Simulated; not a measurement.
The neptunium ion Np12+, 81 electrons, occupied as [Xe] 4f14 5d(3/2: 3, 5/2: 6) 6s2 6p(1/2: 2, 3/2: 0) (not the ground configuration). Method: Dirac Kohn-Sham, BLYP, spin-unpolarised, spherical densities, finite nucleus; Fermi nuclear charge, rms radius 5.7436 fm; computed with a radial shooting solver on a logarithmic mesh with Libxc functionals.

Radial electron density D(r) = 4 pi r^2 rho(r):

r (bohr),D(r) (e/bohr)
0.0009576,22.98
0.001106,27.68
0.001277,33.18
0.001463,39.18
0.00169,46.46
0.001952,54.71
0.002254,63.94
0.002603,74.06
0.003006,84.92
0.003472,96.25
0.004009,107.7
0.00463,118.6
0.005348,128.5
0.006176,136.7
0.007132,142.3
0.008171,145.0
0.009437,144.7
0.0109,141.5
0.01259,136.3
0.01454,131.0
0.01679,127.4
0.01939,128.0
0.02239,134.0
0.02586,145.4
0.02986,159.8
0.03449,173.0
0.03983,180.2
0.046,178.0
0.0527,168.1
0.06086,154.6
0.07029,146.3
0.08118,149.2
0.09375,161.7
0.1083,173.9
0.125,172.9
0.1444,154.4
0.1668,127.8
0.1926,110.1
0.2224,110.9
0.2569,122.3
0.2967,126.2
0.3399,113.1
0.3925,86.52
0.4533,61.08
0.5236,46.23
0.6046,40.16
0.6983,35.76
0.8064,29.09
0.9314,21.23
1.076,14.48
1.242,9.489
1.435,5.743
1.657,2.949
1.898,1.259
2.192,0.3822
2.532,0.08197
2.924,0.01158
3.377,0.001000

D(r) has 4 maxima, at r = 0.00864, 0.0415, 0.115, 0.287 bohr, and minima at 0.0178, 0.0732, 0.205 bohr, inside which lie 2.07, 10.90, 30.17 electrons.

Cost: the run behind this took 0.21 s of wall time on one thread (processor not recorded).
